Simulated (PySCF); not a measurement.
What moves σ(Si)?

GIAO PBE0/pcSseg-1 on GFN2-xTB geometries (PySCF 2.14, gas phase, non-relativistic):

```csv
SMILES,IAO charge (e) of Si,σ(Si) (ppm)
C=C[C@@H]1CC(=O)[SiH2]N1,0.812,422.4
CC(=O)[Si@@H]1C=CCN1,0.954,380.4
C=CC(=O)N[SiH2]C(C)=O,0.833,415.5
C=CCN[SiH2]OC(C)=O,1.104,379.4
C=CCN[SiH2]C(C)=O,0.820,412.0
CC(=O)[SiH2]N1C=CC1,0.815,425.4
C=C1CN[Si@H]1C(C)=O,0.942,378.5
C=C1CN[SiH2]C(=O)C1,0.824,414.7
CC(=O)[SiH2]NC/C=C\C#N,0.821,413.1
C=C(C#N)CN[SiH2]C(C)=O,0.818,412.6
CCCN[SiH2]C(C)=O,0.819,414.8
```

Q: Fit σ(Si) as a line in the IAO charge of Si. How well does it hold?

A: σ = 551.6 − 167.3 x, with x in e; correlation -0.88, rms deviation 8.0 ppm, largest 15.6 ppm at `C=C1CN[Si@H]1C(C)=O`. A charge says how many electrons sit at the atom, not how easily they circulate, so such a line holds only within like compounds.

Q: A further member, `C=CCN[SiH2]C=O`, has x = 0.847. What does the line predict, and what does the calculation give?

A: The line gives 409.9 ppm; the calculation 409.8 ppm, a difference of -0.1 ppm, within the usual scatter of the fit.

Time and hardware: 12 timed runs behind this (PBE0/pcSseg-1 NMR shielding; inputs of 16 to 21 atoms) needed 35 s to 1.9 min of wall time each (median 62 s), on one thread of Arm Neoverse N1 or Arm Neoverse V2. The hosts were shared with other jobs.
